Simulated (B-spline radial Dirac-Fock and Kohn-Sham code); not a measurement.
The free livermorium atom: differential elastic cross section for electrons at 5.85 keV

These are calculated numbers from a radial atomic solver; the model is relativistic (Dirac) partial waves in the static field of the Dirac-Fock atom with Furness-McCarthy exchange, without polarisation or absorption potentials.

```tsv
θ (°)	dσ/dΩ (Å²/sr)	Sherman function
0	127	0.000
10	1.80	0.002
20	0.259	0.009
30	0.0863	-0.050
40	0.0415	-0.042
50	0.0243	0.120
60	0.0138	0.226
70	0.00794	-0.010
80	0.00677	-0.395
90	0.00853	-0.291
100	0.00995	-0.021
110	0.00857	0.237
120	0.00471	0.536
130	0.00161	0.606
140	0.00330	-0.490
150	0.0116	-0.320
160	0.0243	-0.171
170	0.0359	-0.075
180	0.0406	0.000
```

The total elastic cross section is 1.68 Å², the first transport cross section 0.142 Å² and the second, weighted with (3/2) sin²θ, 0.179 Å². The mean deflection is ⟨1 − cos θ⟩ = 0.0848, and 3.3 % of the collisions scatter beyond 90°.

On this grid of angles the cross section has minima near 80°, 130°.

Phase shifts modulo π (rad) for κ = −1 to −5: 1.136, -1.295, 0.109, -1.356, 0.634.
